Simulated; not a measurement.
All-electron atom: Eu+ in [Xe] 4f7.5 6s0.5 (fractional occupations, a model configuration). All-electron calculation, scalar-relativistic Kohn-Sham, r2SCAN, spin-polarised, spherical densities, finite nucleus; open shells are filled with parallel spins first (spin-orbit coupling, left out, can overturn this in heavy ions); meta-GGA in the generalised Kohn-Sham scheme; Fermi nuclear charge, rms radius 5.1115 fm. Program: a radial shooting solver on a logarithmic mesh with Libxc functionals.

X-ray form factor f0, the Fourier transform of the density (f0(0) = 62):

| sin(theta)/lambda (1/angstrom) | f0 (electrons) |
|---|---|
| 0.05 | 61.049 |
| 0.1 | 58.653 |
| 0.15 | 55.472 |
| 0.2 | 51.972 |
| 0.25 | 48.462 |
| 0.3 | 45.143 |
| 0.4 | 39.396 |
| 0.5 | 34.747 |
| 0.6 | 30.874 |
| 0.8 | 24.774 |
| 1 | 20.545 |
| 1.25 | 17.216 |
| 1.5 | 14.984 |
| 2 | 11.308 |

Time and hardware: the run behind this needed 0.48 s on one thread of Arm Neoverse N1. The host was shared with other jobs.
